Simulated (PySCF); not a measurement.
BH5O3Si. Atoms are numbered in the order given.

```xyz
10

B      0.0448    -0.9627     0.0000
O      0.8500    -2.0677     0.0000
H      0.3900    -2.9130     0.0000
O     -1.3304    -0.9933     0.0000
H     -1.7371    -1.8657     0.0000
O      0.6521     0.2560     0.0000
Si     0.0148     1.8016     0.0000
H     -0.8132     2.0348    -1.2171
H     -0.8132     2.0348     1.2171
H      1.1679     2.7399     0.0000
```

Geometry: B3LYP-D3(BJ)/def2-SVP. The values are those of a single conformer.

Method: PBE/def2-TZVP run with PySCF.

ESP charges are fitted to the potential on shells at 1.4 to 2.0 van der Waals radii. Atomic charges (e):

```tsv
atom	meta-Löwdin	ESP fit	IAO	Löwdin
B1	0.52	0.65	0.58	-1.16
O2	-0.51	-0.66	-0.55	…
H3	0.34	0.41	0.36	…
O4	-0.53	-0.64	-0.56	…
H5	0.34	0.40	0.36	…
O6	-0.58	-0.29	-0.63	0.28
Si7	0.70	0.29	0.83	0.21
H8	-0.10	-0.05	-0.13	…
H9	-0.10	-0.05	-0.13	…
H10	-0.09	-0.06	-0.12	…
```

Fill in the missing entries. (An estimate is asked for; the answer gives what the named calculation found.)


- O2, Löwdin: 0.20
- H3, Löwdin: 0.20
- O4, Löwdin: 0.19
- H5, Löwdin: 0.20
- H8, Löwdin: -0.04
- H9, Löwdin: -0.04
- H10, Löwdin: -0.04

Computed Mayer and Wiberg (Löwdin basis) orders of the bonds:
```
bond     Mayer  Wiberg
-------  -----  ------
B1–O2     1.35    1.99
O2–H3     0.88    0.96
B1–O4     1.31    1.95
O4–H5     0.89    0.96
B1–O6     1.23    1.84
O6–Si7    1.14    1.44
Si7–H8    0.93    0.96
Si7–H9    0.93    0.96
Si7–H10   0.95    0.97
```
